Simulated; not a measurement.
`N=C[CH2][SnH3]` and `N=CCF` differ in one atom or group.

PBE0-D4/def2-TZVP geometries, multiplicity 1. Each molecule was computed in one conformer, which needn't be the lowest.

Elements past krypton have def2 core potentials.

| property | `N=C[CH2][SnH3]` |
| --- | --- |
| LUMO energy (PBE0/def2-TZVPP) / eV | -0.44 |
| HOMO–LUMO gap (PBE0/def2-TZVPP) / eV | 7.08 |
| size of the dipole moment (B3LYP/def2-TZVPP) / D | 1.89 |
| LUMO energy (ωB97M-V/def2-TZVPP) / eV | 1.32 |
| HOMO energy (B3LYP/def2-TZVPP) / eV | -7.30 |
| HOMO energy (PBE/def2-TZVPP) / eV | -6.03 |

(1) Give the same properties after the change, and the shifts. (An estimate is asked.)

Answers

(1) Computed: 
```csv
property,`N=CCF`,shift
LUMO energy (PBE0/def2-TZVPP) / eV,-0.29,0.15
HOMO–LUMO gap (PBE0/def2-TZVPP) / eV,7.59,0.51
size of the dipole moment (B3LYP/def2-TZVPP) / D,2.56,0.67
LUMO energy (ωB97M-V/def2-TZVPP) / eV,2.00,0.68
HOMO energy (B3LYP/def2-TZVPP) / eV,-7.65,-0.35
HOMO energy (PBE/def2-TZVPP) / eV,-6.31,-0.28
```

With PBE0 the HOMO falls by 0.36 eV and the LUMO rises by 0.15 eV, so the gap widens by about 0.51 eV. PBE moves the HOMO by -0.28 eV and ωB97M-V by -0.47 eV. Dipoles are sizes alone; their direction can turn.

B3LYP here is the variant with VWN-RPA as its local correlation; programs differ in this.

Positive LUMOs are unbound, so they and the gaps depend on the basis.

Wall-clock times of runs on species here (8 to 11 atoms): PBE0-D4/def2-TZVPP single point (2 runs), 2.3 to 2.6 s each on 2 to 4 threads; B97M-V/def2-TZVPP single point, 8.5 s on 2 threads; PBE0-D4/def2-TZVP relaxation (2 runs), 15 to 25 s each on 2 to 4 threads; PBE0-D4/def2-TZVP vibrational analysis, 74 s on 2 threads. They ran on Arm Neoverse V1 or Arm Neoverse V2. The hosts were shared, and the program was a development build.
